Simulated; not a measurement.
PBE exchange is replaced step by step with exact exchange (0 % is PBE, 25 % PBE0; no dispersion term), basis def2-SVP. System: trans-W(py)2(CO)4 (C14H10N2O4W). Total charge 0; singlet. Geometry: r2SCAN-D4/def2-SVP, each spin state at its own.

Geometry of the singlet:

```csv
atom,x (Å),y (Å),z (Å)
W1,0.000,0.001,0.000
N2,0.534,-0.568,2.088
C3,1.732,-1.129,2.385
C4,2.100,-1.498,3.675
C5,1.209,-1.289,4.730
C6,-0.027,-0.711,4.433
C7,-0.324,-0.369,3.118
H8,2.407,-1.281,1.540
H9,3.084,-1.945,3.837
H10,1.471,-1.568,5.754
H11,-0.770,-0.520,5.211
H12,-1.282,0.085,2.856
N13,-0.534,0.569,-2.088
C14,-0.260,1.802,-2.579
C15,-0.579,2.193,-3.875
C16,-1.210,1.288,-4.730
C17,-1.496,0.014,-4.233
C18,-1.147,-0.304,-2.925
H19,0.234,2.489,-1.888
H20,-0.327,3.206,-4.200
H21,-1.473,1.566,-5.754
H22,-1.989,-0.742,-4.849
H23,-1.358,-1.291,-2.508
C24,1.718,-0.639,-0.902
O25,2.630,-0.952,-1.548
C26,-1.846,0.778,0.395
O27,-2.905,1.249,0.467
C28,0.894,1.756,0.539
O29,1.426,2.687,0.984
C30,-0.763,-1.893,-0.032
O31,-1.148,-2.981,0.100
```

In the def2 sets W takes a core potential; there is no spin–orbit coupling. The restricted singlet is unstable towards broken spin symmetry in Hartree–Fock (as tested in another run); at PBE with 5 % exact exchange/def2-SVP, PBE with 10 % exact exchange/def2-SVP, PBE with 15 % exact exchange/def2-SVP, PBE with 35 % exact exchange/def2-SVP and others this wasn't settled. The name describes the singlet; other states may take another shape.

```csv
exact exchange (%),HOMO (eV),LUMO (eV),gap (eV),triplet − singlet (kJ/mol)
5,-4.41,-2.07,2.34,184.9
10,-4.55,-1.91,2.64,184.4
15,-4.70,-1.75,2.95,183.8
35,-5.30,-1.09,4.21,179.6
```

Question: Fit a straight line to the column «triplet − singlet (kJ/mol)» against the share of exact exchange and predict its value at 50 %.

Answer: With x = exact exchange (%) and y = triplet − singlet (kJ/mol): mean x = 16.25, mean y = 183.2; Σ(x − x̄)(y − ȳ) = -94.88, Σ(x − x̄)² = 518.8; slope b = -0.1829, intercept a = ȳ − b·x̄ = 186.2. The residuals of the fitted rows reach 0.4. At x = 50 the line gives 186.2 + (-0.1829 × 50) = 177.1; the run gave 174.3, 2.8 less than the line.

Time and hardware: 9 timed runs behind this (inputs of 31 atoms) took 3 to 7.5 s of wall time each (median 3.3 s), on one NVIDIA H100 GPU, with 2 threads of AMD EPYC 7R13. Launch command: `dft run in.yaml --threads 2 --pin off --events-out ev --progress --plain --max-ram 20480MiB --backend cuda --devices 0, --max-vram 18GiB`. The hosts and some GPUs were shared, and the program was a development build.
